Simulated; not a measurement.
Relaxation path of BH3N (intended: SMILES B[NH]) (every atom displaced at random, sigma 0.20 A). Level of theory: PBE-D3(BJ)/def2-TZVP, unrestricted.

```xyz
5

B     -0.5882     0.0281     0.1175
N      0.9520    -0.3965    -0.2418
H     -1.3773    -0.7089    -0.2781
H     -0.7797     1.1234     0.1707
H      1.7932    -0.0461     0.2317
```
Charge 0, spin multiplicity 2.

Energy above the end point at the optimiser's evaluations (trial steps that it rejected included):

```
evaluation  kcal/mol
----------  --------
1              31.53
2               9.74
3               9.51
4               2.76
5               1.95
6               0.48
7               0.21
8               0.20
9               0.01
10              0.00
11              0.00
12              0.00
13              0.00
```

Distances along the way (Å):

```tsv
evaluation	B1–N2	B1–H4	B1–H3
1	1.64	1.11	1.15
3	1.27	1.23	1.23
5	1.37	1.22	1.21
8	1.33	1.23	1.23
10	1.33	1.22	1.21
13	1.33	1.22	1.21
```

Outcome: the intended bonds are there; minimum (Cs). Another start of this set ends 7.80 kcal/mol lower at this level ([BH]N; Cs). <S²> = 0.76.
